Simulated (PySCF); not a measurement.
# Multinuclear NMR of C5H12OSi3

Atoms are numbered as in `[CH3:1][C:2](=[O:3])[C:4]1=[CH:5][SiH2:6][C:7]1([SiH3:8])[SiH3:9]`. Hydrogens are named by the atom that carries them.

Calculated, not measured (PySCF 2.14): shielding tensors at PBE0/pcSseg-1 (GIAO), GFN2-xTB structure. A single conformation, non-relativistic Hamiltonian, fast rotation and ring inversion assumed for equivalent nuclei, no solvent.

(1) Predict the 29Si NMR data.

(2) Predict the 17O NMR data.

## Answers

(1) 
```json
{"atoms": "Si6", "environment": "silicon bonded to 2 C, 2 H, in a 4-membered ring", "σ (ppm)": "395.1", "δ (ppm)": "-44.8"}
{"atoms": "Si8/Si9", "environment": "silicon bonded to C, 3 H", "σ (ppm)": "411.3", "δ (ppm)": "-58.1"}
```

Shieldings were converted by a linear fit to measured shifts: 29Si (scatter 8.9 ppm rms, 25.8 ppm with the 6 outliers that the fit left out vs TMS, solution or neat liquid). A few per cent of atoms miss by over 2 rms, more outside the fitted compound classes.

On a 400 MHz spectrometer 29Si resonates near 79.5 MHz, so 1 ppm is 79.5 Hz.

(2) 
| atoms | environment | σ (ppm) | δ (ppm) |
| --- | --- | --- | --- |
| O3 | ketone oxygen | -351.2 | 586.6 |

Shieldings were converted by a linear fit to measured shifts: 17O: δ = 266.70 − 0.911σ (rms 10.7 ppm, 155 shifts, 12.2 ppm with the 3 outliers that the fit left out vs liquid water, solution or neat liquid). A few per cent of atoms miss by over 2 rms, more outside the fitted compound classes.

On a 400 MHz spectrometer 17O resonates near 54.2 MHz, so 1 ppm is 54.2 Hz.

The PBE0/pcSseg-1 NMR shielding run behind this (21 atoms in its input) took 1.9 min of wall time on one thread of Arm Neoverse N1, with a peak memory of 1.1 GiB. The host was shared with other jobs, which can slow a run.
